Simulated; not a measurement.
Species: Cm XV. Configuration: [Hg] 6p2 (not the ground configuration).

Method: scalar-relativistic Kohn-Sham, r2SCAN, spin-polarised, spherical densities, finite nucleus; open shells are filled with parallel spins first (spin-orbit coupling, left out, can overturn this in heavy ions); meta-GGA in the generalised Kohn-Sham scheme; Fermi nuclear charge, rms radius 5.8153 fm; computed with a radial shooting solver on a logarithmic mesh with Libxc functionals.

Energy parts (hartree):
part                       energy
total                 -31149.6031
kinetic                37289.9425
electron-nucleus      -78652.9042
Hartree                10713.2475
exchange-correlation    -499.8889

Orbitals (lengths in bohr, moments of r in powers of bohr; <r^-3> diverges for s and p1/2):
| orbital | occ. | eigenvalue (hartree) | <r^2> | <r^-3> | <r^4> | <r> |
|---|---|---|---|---|---|---|
| 1s up | 1 | -4744.444 | 0.0002317 | - | 1.559e-07 | 0.01280 |
| 1s down | 1 | -4744.434 | 0.0002317 | - | 1.559e-07 | 0.01280 |
| 2s up | 1 | -911.1639 | 0.003440 | - | 0.00002088 | 0.05370 |
| 2s down | 1 | -911.1617 | 0.003440 | - | 0.00002088 | 0.05370 |
| 2p up | 3 | -747.2450 | 0.003149 | 57070 | 0.00001987 | 0.05065 |
| 2p down | 3 | -747.2391 | 0.003149 | 57070 | 0.00001988 | 0.05065 |
| 3s up | 1 | -241.0901 | 0.02202 | - | 0.0007327 | 0.1386 |
| 3s down | 1 | -241.0865 | 0.02202 | - | 0.0007327 | 0.1386 |
| 3p up | 3 | -195.8958 | 0.02402 | 14110 | 0.0009040 | 0.1438 |
| 3p down | 3 | -195.8913 | 0.02402 | 14110 | 0.0009040 | 0.1438 |
| 3d up | 5 | -159.0586 | 0.02011 | 1501 | 0.0007036 | 0.1312 |
| 3d down | 5 | -159.0538 | 0.02011 | 1501 | 0.0007036 | 0.1312 |
| 4s up | 1 | -70.39774 | 0.1005 | - | 0.01441 | 0.2985 |
| 4s down | 1 | -70.38905 | 0.1005 | - | 0.01441 | 0.2985 |
| 4p up | 3 | -55.59333 | 0.1184 | 3806 | 0.02037 | 0.3230 |
| 4p down | 3 | -55.58480 | 0.1184 | 3806 | 0.02036 | 0.3230 |
| 4d up | 5 | -41.49473 | 0.1285 | 373.2 | 0.02523 | 0.3343 |
| 4d down | 5 | -41.48508 | 0.1284 | 373.3 | 0.02521 | 0.3343 |
| 4f up | 7 | -26.92778 | 0.1239 | 85.02 | 0.02680 | 0.3263 |
| 4f down | 7 | -26.91773 | 0.1239 | 85.04 | 0.02678 | 0.3262 |
| 5s up | 1 | -23.15615 | 0.4127 | - | 0.2360 | 0.6082 |
| 5s down | 1 | -23.13455 | 0.4132 | - | 0.2364 | 0.6086 |
| 5p up | 3 | -18.38331 | 0.5161 | 979.8 | 0.3733 | 0.6791 |
| 5p down | 3 | -18.36781 | 0.5158 | 977.6 | 0.3718 | 0.6791 |
| 5d up | 5 | -13.47044 | 0.6644 | 85.07 | 0.6375 | 0.7676 |
| 5d down | 5 | -13.44828 | 0.6595 | 85.35 | 0.6248 | 0.7652 |
| 6s up | 1 | -10.02136 | 1.517 | - | 3.086 | 1.171 |
| 6s down | 1 | -9.86719 | 1.490 | - | 2.990 | 1.159 |
| 6p up | 2 | -8.39318 | 1.901 | 290.0 | 4.841 | 1.310 |
| 6p down | 0 | -8.20544 | 1.888 | 296.7 | 4.798 | 1.305 |

The highest occupied level is 6p up at -228.39 eV. The spin density at the nucleus is -107.4 e/bohr^3 (1s -11.9, 2s 5.7, 3s 8.0, 4s 7.2, 5s 22.4, 6s -138.8). Summed over all electrons, <r^2> = 21.70 bohr^2, which gives a Langevin (diamagnetic) susceptibility term of -17.2 x 10^-6 cm^3/mol.

Time and hardware: the run behind this took 0.2 s of wall time on one thread (processor not recorded).
